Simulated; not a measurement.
The gradient vanishes at this geometry of CH3BO, reached from a start meant as BH3(CO).

```xyz
6

B     -0.4207    -0.1549     0.2544
H     -1.4159    -0.5029     0.7864
H     -0.7000     0.5534    -0.8824
H     -0.5253    -0.2845    -1.1036
O      2.0393     0.3665     0.2227
C      1.0224     0.0225     0.7225
```
Charge 0, spin multiplicity 3.

Task: A frequency calculation with PBE0/def2-TZVP, unrestricted follows. What does it show?

Result: Minimum. Modes (cm⁻¹): 242, 278, 459, 578, 653, 862, 906, 1229, 1670, 1896, 2693, 2762. At this level the state lies 363.5 kJ/mol above the end found at multiplicity 1. At this point <S²> = 2.01.
